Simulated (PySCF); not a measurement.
Consider `c1ccc(N2CC2)cc1` (C8H9N). Atom numbers as in the mapped SMILES `[cH:1]1[cH:2][cH:3][c:4]([N:5]2[CH2:6][CH2:7]2)[cH:8][cH:9]1`. These are map numbers, not IUPAC locants.

Level of theory: ωB97X-D3(BJ)/def2-TZVP single points in PySCF, grid level 2; every species was optimised with PBE0-D3(BJ)/def2-SVP. Zero-point and thermal terms (298.15 K, 1 bar) come from unscaled GFN2-xTB harmonic frequencies, with soft modes damped to free rotors in the entropy. These were taken at the GFN2-xTB minima.

Problem. Rank these of its sites by proton affinity, highest first.
A. C2 (aromatic carbon)
B. C3 (aromatic carbon)
C. C1 (aromatic carbon)

Solution. C (891 kJ/mol), B (872 kJ/mol), A (788 kJ/mol).

Problem. For C1 (aromatic carbon), what are ΔE (electronic) and ΔG(298 K) of removing the proton again?

Solution. ΔE = 913 and ΔG = 860 kJ/mol, beside ΔH = 891 kJ/mol. The protonated species is `C1=CC(=[N+]2CC2)C=CC1`.

Problem. Of those listed, which site of protonation is favoured in diethyl ether (IEF-PCM), and by how much?

Solution. C1 (aromatic carbon), by 13 kJ/mol over C3 (aromatic carbon); the gas phase favours the same one.

Caveats: N5 is not listed: the run failed or kept an imaginary mode, or the ion rearranged or equalled another; a site not listed may be the best one.

Cost: the PySCF run behind this (18 atoms in its input) took 7.6 min of wall time on one thread of Intel Xeon 6975P-C, with a peak memory of 1.8 GiB. The host was shared with other jobs.
